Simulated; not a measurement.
Results of a calculation; reference values are marked as such.
Ru3+, configuration [Kr] 4d4 5d1 (not the ground configuration).

Level of theory: Dirac Kohn-Sham, Wu-Cohen GGA, spin-unpolarised, spherical densities, point nucleus; open shells are shared between the two j in proportion to 2j + 1 (a radial shooting solver on a logarithmic mesh with Libxc functionals).

Energy parts (eV):
| part | energy |
|---|---|
| total | -123209.377 |
| kinetic | 128221.538 |
| electron-nucleus | -296332.247 |
| Hartree | 48479.839 |
| exchange-correlation | -3578.507 |

Orbitals (lengths in bohr, moments of r in powers of bohr; r(max) is where P^2 peaks):
| orbital | occ. | eigenvalue (eV) | <1/r> | r(max) |
|---|---|---|---|---|
| 1s1/2 | 2 | -21967.27 | 45.87 | 0.02172 |
| 2s1/2 | 2 | -3196.202 | 10.49 | 0.1230 |
| 2p1/2 | 2 | -2957.390 | 10.47 | 0.09547 |
| 2p3/2 | 4 | -2826.453 | 9.921 | 0.09946 |
| 3s1/2 | 2 | -599.2703 | 3.624 | 0.3618 |
| 3p1/2 | 2 | -506.5916 | 3.527 | 0.3485 |
| 3p3/2 | 4 | -484.3600 | 3.394 | 0.3581 |
| 3d3/2 | 4 | -320.1219 | 3.217 | 0.2992 |
| 3d5/2 | 6 | -315.7882 | 3.183 | 0.3020 |
| 4s1/2 | 2 | -119.1347 | 1.372 | 0.9098 |
| 4p1/2 | 2 | -90.9875 | 1.260 | 0.9574 |
| 4p3/2 | 4 | -87.3929 | 1.221 | 0.9811 |
| 4d3/2 | 1.6 | -44.4372 | 0.9609 | 1.142 |
| 4d5/2 | 2.4 | -43.9814 | 0.9523 | 1.151 |
| 5s1/2 | 0 | -32.3462 | 0.5387 | 2.210 |
| 5p1/2 | 0 | -25.4907 | 0.4652 | 2.517 |
| 5p3/2 | 0 | -24.9385 | 0.4539 | 2.579 |
| 5d3/2 | 0.4 | -15.8912 | 0.3362 | 3.592 |
| 5d5/2 | 0.6 | -15.8267 | 0.3348 | 3.609 |

The highest occupied level is 5d5/2 at -15.827 eV. The configuration is held as typed, so some empty levels lie below it. The density falls to 0.001 e/bohr^3 at r = 4.53 bohr. Summed over all electrons, <r^2> = 39.39 bohr^2, which gives a Langevin (diamagnetic) susceptibility term of -31.2 x 10^-6 cm^3/mol.

The calculation behind this took 0.16 s of wall time on one thread (processor not recorded).
